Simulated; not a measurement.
Results of a calculation; reference values are marked as such.
Lr100+, 3 electrons, occupied as [He] 2s1. Level of theory: Dirac Kohn-Sham, PBE, spin-unpolarised, spherical densities, finite nucleus; Fermi nuclear charge, rms radius 5.95 fm (estimated from 0.836 A^(1/3) + 0.57 fm) (a radial shooting solver on a logarithmic mesh with Libxc functionals).

Unscreened Slater integrals over Kohn-Sham orbitals (eV). Large and small components are both included.

F0(2s1/2,2s1/2): 549.13
F0(2s1/2,1s1/2): 822.06
G0(2s1/2,1s1/2): 122.50
F0(1s1/2,1s1/2): 2319.9

Time and hardware: the calculation behind this took 0.02 s of wall time on one thread (processor not recorded).
